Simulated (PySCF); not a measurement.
## Correlation energy of Fm⁸⁸⁺ (fermium, charge +88)

Starting occupation: [Ne] 3s2. Computed with PySCF 2.14 in an uncontracted even-tempered set (16 s from 14 bohr⁻², ratio 2.6; 15 p from 18 bohr⁻², ratio 2.6; 6 d from 19 bohr⁻², ratio 2.8; 4 f from 250 bohr⁻², ratio 2.8), with X2C-1e with screened-nucleus spin-orbit coupling, Gaussian nucleus. Frozen: 1s2; 10 electrons correlated; the 48 highest virtual spinors left out.

MP2 pair energies summed by pair of shells (mhartree):

| pair | energy | share (%) |
| --- | --- | --- |
| 3s1/2-3s1/2 | -121.19 | 21.7 |
| 2p1/2-2p3/2 | -113.48 | 20.3 |
| 2p3/2-2p3/2 | -105.17 | 18.8 |
| 2p3/2-3s1/2 | -59.05 | 10.6 |
| 2p3/2-2s1/2 | -49.63 | 8.9 |
| 2p1/2-2s1/2 | -31.38 | 5.6 |
| 2p1/2-2p1/2 | -28.89 | 5.2 |
| 2p1/2-3s1/2 | -22.70 | 4.1 |
| 2s1/2-2s1/2 | -14.89 | 2.7 |
| 2s1/2-3s1/2 | -11.88 | 2.1 |

Total MP2 correlation energy: -558.25 mhartree.

The virtual space was cut to 50 spinors, which keep -465.65 of the -558.25 mhartree of MP2 correlation.

```csv
level,correlation energy (mhartree)
CCSD,-504.45
(T),-0.51
CCSD(T),-504.96
```

Diagnostics: T1 = 4.7e-05, largest double amplitude 0.073.

Task: Is a single reference adequate?

Result: Mostly. T1 lies below 0.03, but a double amplitude of this size points to a near-degeneracy that CCSD handles and MP2 describes poorly.

The coupled-cluster values are those of the cut space; adding the MP2 remainder, -92.60 mhartree, estimates the full space.

At this charge the one-electron X2C treatment keeps the bare 1/r₁₂, with no two-electron picture change or Breit term. The effect here is smaller than on the frozen 1s shell.
